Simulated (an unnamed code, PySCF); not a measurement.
Gas-phase reaction R1 + R2 → P1, each structure at its B3LYP-D3(BJ)/def2-TZVP stationary point, reached from a drawn start (curvature not checked).
R1: HCl (SMILES Cl), charge 0, multiplicity 1.
R2, NH3 (SMILES N) (charge 0, multiplicity 1, Z-matrix in Å and degrees):
```
N
H 1 1.0136
H 1 1.0136 2 107.33
H 1 1.0136 2 107.33 3 -115.10
```
P1, ClH4N (SMILES Cl.N) (charge 0, multiplicity 1):
```xyz
6

N      0.00005     0.00000    -0.62246
H      0.94846    -0.00003    -0.98048
H     -0.47417     0.82138    -0.98036
H     -0.47422    -0.82135    -0.98035
H     -0.00005     0.00000     1.11066
Cl    -0.00018     0.00000     2.45280
```

P less R. No zero-point or thermal terms. One arrangement of each flexible species, with no search for the lowest. No counterpoise correction.

Cores are frozen in the correlated methods. CBS: X⁻³ extrapolation of the correlation energy, Hartree–Fock from the larger set.

Programs: unnamed code; PySCF for the D3/D4 terms. Each number belongs to the level named beside it.

Task: What reaction energy does CAM-B3LYP-D4/def2-TZVPPD give?

Result: -9.5 kcal/mol

Task: Give the reaction energy at the level B2PLYP/def2-TZVPPD.

Result: -8.4 kcal/mol

Task: What is the computed reaction energy (MP2/CBS(aug-cc-pV(T+d)Z, aug-cc-pV(Q+d)Z) + ΔCCSD(T)/aug-cc-pV(T+d)Z)?

Result: -8.3 kcal/mol
